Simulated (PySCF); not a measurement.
C2H7FOSi2, SMILES [Si@@H](C([SiH3])=O)(C)F. Atoms are numbered in the order given.

```xyz
13

C      2.4685    -0.1551    -0.5774
Si     1.0466     0.1634     0.5831
F      0.6652    -1.1922     1.4228
C     -0.5295     0.6196    -0.4396
O     -0.4305     1.5592    -1.2135
Si    -2.1900    -0.3903    -0.2593
H      2.5749     0.7113    -1.2506
H      2.2757    -1.0475    -1.1936
H      3.4174    -0.2997    -0.0380
H      1.3278     1.2458     1.5636
H     -2.6011    -0.3732     1.1745
H     -3.2453     0.2098    -1.1199
H     -1.9194    -1.8005    -0.6649
```
Charge 0, spin multiplicity 1.

Geometry optimised at B3LYP-D3(BJ)/def2-SVP. The structure was generated by enumeration; whether it is a known compound was not checked. Other conformers were not sampled.

All values below come from M06-2X/def2-TZVP (PySCF).

ESP charges are fitted to the potential on shells at 1.4 to 2.0 van der Waals radii. Atomic charges (e):

```tsv
atom	IAO	ESP fit	Mulliken	Löwdin	meta-Löwdin
C1	-0.75	[?]	-0.57	-0.45	-0.61
Si2	1.22	0.69	0.60	0.25	1.05
F3	-0.56	[?]	-0.36	-0.03	-0.53
C4	-0.13	0.23	-0.03	-0.50	-0.05
O5	-0.38	[?]	-0.26	0.12	-0.38
Si6	0.57	0.16	0.16	0.29	0.43
H7	0.17	0.17	0.18	0.14	0.15
H8	0.16	0.18	0.17	0.14	0.14
H9	0.17	0.19	0.16	0.14	0.14
H10	-0.14	-0.12	-0.02	-0.02	-0.11
H11	-0.11	[?]	-0.01	-0.03	-0.08
H12	-0.11	[?]	-0.01	-0.03	-0.08
H13	-0.11	[?]	-0.01	-0.03	-0.08
```

**Question.** Some entries are withheld; supply them. (The exact figures need the calculation; the answer reports its results.)

**Answer.** 
- C1, ESP fit: -0.66
- F3, ESP fit: -0.34
- O5, ESP fit: -0.40
- H11, ESP fit: -0.05
- H12, ESP fit: -0.02
- H13, ESP fit: -0.04

Computed Mayer and Wiberg (Löwdin basis) orders of the bonds:
| bond | Mayer | Wiberg |
|---|---|---|
| C1–Si2 | 1.01 | 1.23 |
| Si2–F3 | 1.01 | 1.62 |
| Si2–C4 | 0.89 | 1.01 |
| C4–O5 | 1.90 | 2.71 |
| C4–Si6 | 0.88 | 1.09 |
| C1–H7 | 0.93 | 0.89 |
| C1–H8 | 0.94 | 0.90 |
| C1–H9 | 0.94 | 0.90 |
| Si2–H10 | 0.97 | 0.90 |
| Si6–H11 | 0.95 | 0.95 |
| Si6–H12 | 0.97 | 0.96 |
| Si6–H13 | 0.95 | 0.95 |
